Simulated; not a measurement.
## Molecular dynamics of CH5BO2Si

Input file:

```yaml
crystal:
  periodic: [false, false, false]
  atoms:
    - { symbol: O, position_ang: [-2.458999, 1.623718, 0.491752] }
    - { symbol: C, position_ang: [-1.229749, 1.719445, 0.850576] }
    - { symbol: B, position_ang: [-0.039842, 0.702609, 0.436608] }
    - { symbol: O, position_ang: [-0.369784, -0.375588, -0.311559] }
    - { symbol: Si, position_ang: [0.797288, -1.567896, -0.833296] }
    - { symbol: H, position_ang: [-0.919529, 2.595988, 1.521023] }
    - { symbol: H, position_ang: [1.070657, 0.930656, 0.794872] }
    - { symbol: H, position_ang: [0.706437, -1.619043, -2.285731] }
    - { symbol: H, position_ang: [0.376648, -2.83581, -0.253069] }
    - { symbol: H, position_ang: [2.150073, -1.225279, -0.408277] }
basis:
  gaussian: { orbitals: STO-3G }
hamiltonian:
  xc: blyp
md:
  timestep: 0.5
  n_steps: 400
  ensemble: nvt_nose_hoover
  temperature: 1000.0
  initial_velocities: maxwell_boltzmann
  seed: 671470
  nose_hoover: { tau: 100.0, chain_length: 5 }
scf:
  lower_state_search: "off"
```

Launched with:

```bash
$ dft run input.yaml --threads 1 --pin off --max-ram 2048MiB --backend cpu --events-out ev --progress --plain --runs-dir out
```

It starts from a relaxed structure.

Output, in part (step lines, the closing report, with atoms numbered from 0):

```
md step     0: t =     0.00 fs  T =  1000.0 K  F+E_penalty+E_count = -13594.62443374 eV  E_kin = 1.034080 eV  conserved = -13593.59035374 eV  (14 SCF iters)
md step     1: t =     0.50 fs  T =   980.3 K  F+E_penalty+E_count = -13594.60349898 eV  E_kin = 1.013662 eV  conserved = -13593.58983736 eV  (20 SCF iters)
md step     2: t =     1.00 fs  T =   926.9 K  F+E_penalty+E_count = -13594.54750125 eV  E_kin = 0.958471 eV  conserved = -13593.58903213 eV  (20 SCF iters)
md step     3: t =     1.50 fs  T =   851.1 K  F+E_penalty+E_count = -13594.46823145 eV  E_kin = 0.880081 eV  conserved = -13593.58815662 eV  (20 SCF iters)
md step     4: t =     2.00 fs  T =   765.5 K  F+E_penalty+E_count = -13594.37895170 eV  E_kin = 0.791593 eV  conserved = -13593.58737516 eV  (20 SCF iters)
md step     5: t =     2.50 fs  T =   681.8 K  F+E_penalty+E_count = -13594.29175296 eV  E_kin = 0.705004 eV  conserved = -13593.58678387 eV  (20 SCF iters)
md step     6: t =     3.00 fs  T =   608.8 K  F+E_penalty+E_count = -13594.21594255 eV  E_kin = 0.629587 eV  conserved = -13593.58641675 eV  (21 SCF iters)
md step     7: t =     3.50 fs  T =   552.4 K  F+E_penalty+E_count = -13594.15738899 eV  E_kin = 0.571217 eV  conserved = -13593.58626865 eV  (21 SCF iters)
[... lines left out ...]
md step   397: t =   198.50 fs  T =   811.2 K  F+E_penalty+E_count = -13593.75593720 eV  E_kin = 0.838811 eV  conserved = -13593.58853338 eV  (21 SCF iters)
md step   398: t =   199.00 fs  T =   817.3 K  F+E_penalty+E_count = -13593.76043055 eV  E_kin = 0.845193 eV  conserved = -13593.58802818 eV  (21 SCF iters)
md step   399: t =   199.50 fs  T =   796.3 K  F+E_penalty+E_count = -13593.73640328 eV  E_kin = 0.823478 eV  conserved = -13593.58708811 eV  (21 SCF iters)
md step   400: t =   200.00 fs  T =   760.4 K  F+E_penalty+E_count = -13593.69690457 eV  E_kin = 0.786291 eV  conserved = -13593.58610013 eV  (21 SCF iters)
Total energy: -13593.69715009 eV, -499.5591561271 hartree
Atom 0 at    -2.202872     1.409861     1.142152 Å, force    -1.142810    -0.395614     0.826717 eV/Å
Atom 1 at    -1.392332     1.727265     0.212534 Å, force    -0.697949     2.827214    -0.555422 eV/Å
Atom 2 at    -0.224178     0.687787     0.322246 Å, force     0.304697     3.099766     0.880697 eV/Å
Atom 3 at    -0.141670    -0.011187    -0.785183 Å, force     1.550519    -4.234426    -1.622405 eV/Å
Atom 4 at     0.723437    -1.633068    -0.606083 Å, force     0.200639     0.199090    -0.573752 eV/Å
Atom 5 at    -1.664312     2.704594    -0.469888 Å, force     0.695145    -1.634847     0.695538 eV/Å
Atom 6 at     0.453905     0.809117     1.287916 Å, force    -0.020131    -0.835022     0.032138 eV/Å
Atom 7 at     2.217348    -1.572632    -0.820157 Å, force    -1.087531     0.315416     0.272978 eV/Å
Atom 8 at     0.229328    -2.513169    -1.734268 Å, force     0.072245     0.646247     1.129806 eV/Å
Atom 9 at     0.433914    -2.089223     0.797959 Å, force     0.125175     0.012177    -1.086295 eV/Å
Dipole moment:     0.333015    -0.429477    -0.224236 e Å
```

The steps, from the saved trajectory:

```
time (fs)  T (K)  potential energy less start (eV)  conserved less start (meV/atom)
        0   1000                             0.000                             0.00
      6.5    501                             0.518                             0.20
       13    605                             0.413                             0.18
     19.5    652                             0.370                             0.19
       26    458                             0.581                             0.33
     32.5    477                             0.567                             0.33
       39    399                             0.660                             0.36
     45.5    591                             0.475                             0.23
       52    365                             0.723                             0.31
     58.5    628                             0.468                             0.17
       65    656                             0.463                             0.21
     71.5    385                             0.772                             0.34
       78    815                             0.352                             0.18
     84.5    532                             0.684                             0.38
       91    491                             0.755                             0.34
     97.5    700                             0.569                             0.33
      104    725                             0.589                             0.30
    110.5    574                             0.778                             0.33
      117    927                             0.452                             0.27
    123.5    863                             0.561                             0.28
      130    663                             0.803                             0.43
    136.5    802                             0.690                             0.49
      143    812                             0.712                             0.48
    149.5    544                             1.014                             0.59
      156    555                             1.018                             0.50
    162.5    791                             0.792                             0.34
      169    697                             0.909                             0.45
    175.5    633                             0.990                             0.25
      182   1002                             0.623                             0.24
    188.5    969                             0.683                             0.40
      195    707                             0.969                             0.30
```

All steps were run. The conserved energy stayed within 0.68 meV per atom of its start (net change 0.43 meV per atom), so the integration is sound. The mean temperature of the second half is 25 % below the set value. A run of 0.2 ps of so small a system gives no equilibrium averages. Limits of this set-up: minimal basis.

The same pairs are bonded in the first frame and the last. Pairs count as bonded within 1.25 times the sum of covalent radii (0.12 Å more for H–H).

Last frame:

```xyz
10
Properties=species:S:1:pos:R:3
O -2.203 1.410 1.142
C -1.392 1.727 0.212
B -0.224 0.688 0.322
O -0.142 -0.011 -0.785
Si 0.723 -1.633 -0.606
H -1.664 2.705 -0.470
H 0.454 0.809 1.288
H 2.217 -1.573 -0.820
H 0.229 -2.513 -1.734
H 0.434 -2.089 0.798
```

Time of the run: 7.3 min on 1 thread of Arm Neoverse V2, on a shared host, peak memory 0.076 GiB.
